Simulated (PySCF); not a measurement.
PySCF job for C6H6O, SMILES CC1=C(C#C)OC1, PBE/pcSseg-1. The structure is a stationary point at r2SCAN-D4/def2-SVP. The structure was generated by enumeration, and PubChem lists no compound with its InChIKey, so it may never have been made.

```python
import numpy as np
from pyscf import gto, scf, dft
from pyscf.prop.nmr import rks as nmr

mol = gto.M(
    atom='''
    C    -0.39607665    2.85091495   -0.00000000
    C    -0.08445276    1.67256493    0.00000000
    C     0.25781585    0.30558846   -0.00000000
    C    -0.37369378   -0.89985479    0.00000000
    C    -1.76261075   -1.40248442   -0.00000000
    C     1.00477311   -1.50852455    0.00000000
    O     1.57365329   -0.15871639   -0.00000000
    H    -0.66732718    3.89057713    0.00000000
    H    -1.97584500   -2.02602894    0.88643886
    H    -1.97584501   -2.02602894   -0.88643887
    H    -2.47300952   -0.56246137    0.00000000
    H     1.31413510   -2.05777713    0.90547783
    H     1.31413510   -2.05777712   -0.90547783
    ''',
    basis='pcSseg-1',
    charge=0,
    spin=0,
    max_memory=1600,
    verbose=3,
)
mf = dft.RKS(mol, xc='pbe')
mf.grids.level = 3
mf.conv_tol = 1e-10
mf.max_cycle = 100
mf.kernel()
n = nmr.NMR(mf)
n.verbose = 2
n.max_cycle_cphf = 60
sigma = n.kernel()
print('atom   isotropic/ppm   span/ppm')
for i, s in enumerate(sigma):
    w = np.linalg.eigvalsh((s + s.T) / 2)
    print(f'{mol.atom_symbol(i):2s}{i + 1:3d} {w.mean():14.3f} {w[2] - w[0]:11.3f}')
```

It prints:

```
converged SCF energy = -306.930655964844
atom   isotropic/ppm   span/ppm
C   1         91.222     172.473
C   2        101.965     279.861
C   3         32.252     110.427
C   4         47.083     175.418
C   5        166.639      32.703
C   6         97.854      62.917
O   7        159.041     157.726
H   8         27.950      10.350
H   9         29.261      10.782
H  10         29.261      10.782
H  11         28.974       7.573
H  12         26.330       5.436
H  13         26.330       5.436
```

The run converged.

Cost: around 50 core-seconds (rough).
